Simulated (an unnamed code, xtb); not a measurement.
CH3FMoO2S: which of two structures lies lower

We compare X, a singlet given by its coordinates, with Y, a singlet given by its coordinates. Both are isolated molecules in the gas phase, relaxed with PBE0-D4/def2-SVP.

X (Å):

```json
{"atom": "C", "x (Å)": "-1.5285", "y (Å)": "0.7734", "z (Å)": "0.8837"}
{"atom": "F", "x (Å)": "-0.3928", "y (Å)": "-1.5641", "z (Å)": "-1.4471"}
{"atom": "Mo", "x (Å)": "0.9675", "y (Å)": "-0.4164", "z (Å)": "-0.9161"}
{"atom": "O", "x (Å)": "-1.0800", "y (Å)": "0.6078", "z (Å)": "-0.2258"}
{"atom": "O", "x (Å)": "2.2539", "y (Å)": "-0.7199", "z (Å)": "-1.9220"}
{"atom": "S", "x (Å)": "1.6610", "y (Å)": "-0.6201", "z (Å)": "1.0685"}
{"atom": "H", "x (Å)": "1.0727", "y (Å)": "1.2663", "z (Å)": "-1.0879"}
{"atom": "H", "x (Å)": "-2.5111", "y (Å)": "1.2714", "z (Å)": "1.0207"}
{"atom": "H", "x (Å)": "-0.9748", "y (Å)": "0.4363", "z (Å)": "1.7856"}
```

Close contacts (Å): C1–O4 1.21, F2–Mo3 1.86, Mo3–O4 2.39, Mo3–O5 1.66, Mo3–S6 2.11, C1–H8 1.11, C1–H9 1.11, Mo3–H7 1.69.

Y (Å):

| atom | x (Å) | y (Å) | z (Å) |
| --- | --- | --- | --- |
| C | -1.0601 | 0.9496 | 0.6703 |
| F | 0.9031 | -2.7557 | -0.2026 |
| Mo | 0.8939 | -0.9834 | -0.7158 |
| O | -0.5901 | -0.1279 | -0.0924 |
| O | 0.9439 | -0.8462 | -2.3747 |
| S | 2.5693 | 0.0251 | 0.0820 |
| H | -0.2330 | 1.4085 | 1.2369 |
| H | -1.5146 | 1.7010 | 0.0064 |
| H | -1.8240 | 0.5826 | 1.3728 |

Close contacts (Å): C1–O4 1.40, F2–Mo3 1.85, Mo3–O4 1.82, Mo3–O5 1.67, Mo3–S6 2.11, C1–H7 1.10, C1–H8 1.10, C1–H9 1.10.

Q: Estimate E(Y) − E(X) at the level CCSD(T)/def2-SVP + ΔMP2/def2-TZVPP.

A: Calculated at CCSD(T)/def2-SVP + ΔMP2/def2-TZVPP: E(Y) − E(X) = −159.3 kJ/mol, so structure Y lies lower.

The same difference at several levels:

| level | geometry | E(Y) − E(X) (kJ/mol) | departure from the last row (kJ/mol) | job, with rough time for the two |
| --- | --- | --- | --- | --- |
| PBE0-D4/def2-SVP | PBE0-D4/def2-SVP | −181.3 | −22.0 | optimisation, 91 s |
| HF/def2-SVP | PBE0-D4/def2-SVP | −145.3 | +13.9 | part of the CCSD(T) run |
| MP2/def2-SVP | PBE0-D4/def2-SVP | −172.4 | −13.1 | part of the CCSD(T) run |
| CCSD(T)/def2-SVP | PBE0-D4/def2-SVP | −147.5 | +11.8 | single point |
| CCSD(T)/def2-SVP + ΔMP2/def2-TZVPP | PBE0-D4/def2-SVP | −159.3 |  | single point, 95 s |

None of the levels shown reverses the order. The largest departure from CCSD(T)/def2-SVP + ΔMP2/def2-TZVPP is that of PBE0-D4/def2-SVP, 22.0 kJ/mol. Levels run at GFN2-xTB geometries aren't shown. The last row adds to CCSD(T) the change of the MP2 difference between the two basis sets, here −11.8 kJ/mol.

With thermal terms from frequencies at re-optimised GFN2-xTB minima (ideal gas, soft modes damped towards free rotors, one conformer each, 298.15 K, 1 atm): on the last row, ΔE + ΔZPE = −146.6, ΔH = −148.0, ΔG = −145.3 kJ/mol.

The T1 diagnostic of structures X and Y is large, so the coupled-cluster value is less sure. The correlated steps freeze 9 core orbitals. Atoms past krypton carry core potentials in the def2 sets and no spin–orbit term is included. Codes used: unnamed code, xtb 6.7.1; the last row on 2 threads of Arm Neoverse V2 on a shared host.

Wall-clock times with 9 atoms in the input: unnamed code (9 runs), 1 to 97 s each. They ran on 2 threads of Arm Neoverse V2. Each time covers all that its run computed. The machines were shared, so the times are rough. The unnamed code was a development build.
